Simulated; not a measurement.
Species: neutral iron. Configuration: [Ar] 3d6 4s2 (the NIST ground configuration).

All-electron calculation, scalar-relativistic Kohn-Sham, exchange-only PBE, spin-polarised, spherical densities, finite nucleus; open shells are filled with parallel spins first; Fermi nuclear charge, rms radius 3.7377 fm. Program: a radial shooting solver on a logarithmic mesh with Libxc functionals.

Energy parts (eV):
part                  energy
total             -34598.431
kinetic            35039.562
electron-nucleus  -82788.607
Hartree            14635.336
exchange           -1484.722

Orbitals (lengths in bohr, moments of r in powers of bohr; r(max) is where P^2 peaks; r(90%) holds 90 % of the orbital's charge):
| orbital | occ. | eigenvalue (eV) | <1/r> | r(max) | r(90%) | <r^2> |
|---|---|---|---|---|---|---|
| 1s up | 1 | -6998.371 | 25.98 | 0.03827 | 0.104 | 0.004596 |
| 1s down | 1 | -6998.377 | 25.98 | 0.03827 | 0.104 | 0.004596 |
| 2s up | 1 | -819.1160 | 5.553 | 0.2225 | 0.414 | 0.08430 |
| 2s down | 1 | -817.1470 | 5.563 | 0.2223 | 0.413 | 0.08400 |
| 2p up | 3 | -697.7256 | 5.450 | 0.1798 | 0.386 | 0.06833 |
| 2p down | 3 | -696.2356 | 5.458 | 0.1797 | 0.385 | 0.06802 |
| 3s up | 1 | -94.7133 | 1.750 | 0.7001 | 1.21 | 0.7576 |
| 3s down | 1 | -89.9590 | 1.742 | 0.7010 | 1.22 | 0.7637 |
| 3p up | 3 | -60.7648 | 1.609 | 0.7123 | 1.32 | 0.8657 |
| 3p down | 3 | -56.1064 | 1.598 | 0.7138 | 1.33 | 0.8791 |
| 3d up | 5 | -8.1802 | 1.222 | 0.7076 | 1.96 | 1.666 |
| 3d down | 1 | -4.0846 | 1.152 | 0.7183 | 2.27 | 2.208 |
| 4s up | 1 | -5.0733 | 0.4451 | 2.350 | 4.55 | 10.21 |
| 4s down | 1 | -4.1397 | 0.4051 | 2.524 | 5.02 | 12.25 |

The highest occupied level is 3d down at -4.085 eV. The electron density at the nucleus is 1.522e+04 e/bohr^3 (large components only).

Timing: the run behind this took 0.24 s of wall time on one thread (processor not recorded).
